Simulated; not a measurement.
The numbers below are computed, except where a source is named.
All-electron atom: the bromine ion Br4+ in [Ar] 3d10 4s2 4p1. Level of theory: scalar-relativistic Kohn-Sham, r2SCAN, spin-polarised, spherical densities, finite nucleus; open shells are filled with parallel spins first; meta-GGA in the generalised Kohn-Sham scheme; Fermi nuclear charge, rms radius 4.1629 fm (a radial shooting solver on a logarithmic mesh with Libxc functionals).

Unscreened Slater integrals over Kohn-Sham orbitals (eV). They are taken over the spin-up orbitals. Empty in this configuration: 4d.

| integral | value |
|---|---|
| F0(4p,4p) | 14.523 |
| F2(4p,4p) | 7.7888 |
| F0(4p,4s) | 15.261 |
| G1(4p,4s) | 10.411 |
| F0(4p,3d) | 18.602 |
| F2(4p,3d) | 4.2647 |
| G1(4p,3d) | 1.4854 |
| G3(4p,3d) | 1.3791 |
| F0(4p,3p) | 18.676 |
| F2(4p,3p) | 4.0898 |
| G0(4p,3p) | 1.0521 |
| G2(4p,3p) | 1.2303 |
| F0(4p,4d) | 12.550 |
| F2(4p,4d) | 6.2858 |
| G1(4p,4d) | 7.6842 |
| G3(4p,4d) | 4.7602 |
| F0(4s,4s) | 16.159 |
| F0(4s,3d) | 20.404 |
| G2(4s,3d) | 1.8674 |
| F0(4s,3p) | 20.497 |
| G1(4s,3p) | 1.4908 |
| F0(4s,4d) | 12.979 |
| G2(4s,4d) | 5.3775 |
| F0(3d,3d) | 42.616 |
| F2(3d,3d) | 20.429 |
| F4(3d,3d) | 12.858 |
| F0(3d,3p) | 42.929 |
| F2(3d,3p) | 20.648 |
| G1(3d,3p) | 24.942 |
| G3(3d,3p) | 15.486 |
| F0(3d,4d) | 15.023 |
| F2(3d,4d) | 2.7537 |
| F4(3d,4d) | 1.2107 |
| G0(3d,4d) | 1.0544 |
| G2(3d,4d) | 1.1079 |
| G4(3d,4d) | 0.81331 |
| F0(3p,3p) | 43.667 |
| F2(3p,3p) | 21.928 |
| F0(3p,4d) | 15.033 |
| F2(3p,4d) | 2.5512 |
| G1(3p,4d) | 0.83064 |
| G3(3p,4d) | 0.70576 |
| F0(4d,4d) | 11.277 |
| F2(4d,4d) | 5.8902 |
| F4(4d,4d) | 3.9333 |

Derived for the open shells (J is the average intra-shell exchange parameter used in DFT+U). 4p: J = F2/5 = 1.558 eV.

The run behind this took 0.17 s of wall time on one thread of Arm Neoverse V2. The host was shared with other jobs, which can slow a run.
